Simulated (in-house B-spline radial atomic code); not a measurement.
Ionising Po IX (Po8+) with different functionals

Computed with an all-electron radial atomic-structure program (B-spline basis): scalar-relativistic (spin-free X2C) Hamiltonian, Fermi nucleus of rms radius 5.5628 fm, spin-polarised at highest spin, spherical fractional occupations for the functionals, and exact exchange of hybrids averaged over the configuration. The ionisation energy is the difference of two self-consistent energies, [Xe] 4f14 5d8 → [Xe] 4f14 5d7, without Breit or QED terms; ε is the level of the shell that loses the electron (its least bound occupied spin orbital). There is no spin-orbit coupling in this Hamiltonian.

| method | rung | ΔSCF (eV) | -ε(5d) (eV) |
| --- | --- | --- | --- |
| PBE0 | global hybrid | 147.73 | 140.77 |
| B3LYP | global hybrid | 147.73 | 140.23 |
| TPSSh | global hybrid | ? | ? |
| BHandHLYP | global hybrid | 147.53 | 143.22 |
| r2SCAN0 | global hybrid | 147.81 | 140.95 |
| B97-1 | global hybrid | 147.79 | 140.38 |
| HSE06 | range-separated hybrid | 147.65 | 140.28 |
| wB97X | range-separated hybrid | ? | ? |
| CAM-B3LYP | range-separated hybrid | 147.67 | 142.19 |
| LC-wPBE | range-separated hybrid | 147.62 | 143.42 |

Question: What does TPSSh give?

Answer: ΔSCF 147.65 eV, and -ε(5d) = 139.13 eV.

Question: What does wB97X give?

Answer: ΔSCF 147.47 eV, and -ε(5d) = 143.14 eV.

Question: Among the functionals, which spreads more, the ΔSCF values or the orbital energies?

Answer: The orbital energies: ΔSCF values span about 0.34 eV and the orbital energies 4.29 eV; here energy differences depend much less on the functional than eigenvalues do.

Question: How do they compare with the NIST value?

Answer: NIST lists 146 eV ± 2.2 (tabulated theory, ground level to ground level). Errors run from +1.37 to +1.71 eV; all lie within about twice that uncertainty, so the table can't rank the methods.

Cost: 10 timed runs behind this needed 0.38 to 1.4 s of wall time each (median 0.46 s), on one thread (processor not recorded).
